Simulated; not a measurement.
Harmonic frequencies (cm⁻¹) at PBE0-D4/def2-TZVP from the program: 119, 140, 205, 245, 269, 284, 293, 340, 354, 482, 562, 746, 829, 845, 866, 983, 1569, 2714, 3613, 3715, 3912.

Each molecule was computed in one conformer, which needn't be the lowest.

Q: Which molecule is it?
A. `B[O][Al]([OH])[F]`
B. `NBPS`
C. `OC1=C(Cl)C1(O)Cl`
D. `N[Si](O)(S)Cl`

A: D.

Wall-clock times of runs on species here: PBE0-D4/def2-TZVP vibrational analysis (4 runs), 48 s to 3.6 min each. They ran on 2 to 4 threads of AMD EPYC 9R45 or Arm Neoverse V1. Shared hosts; development build.
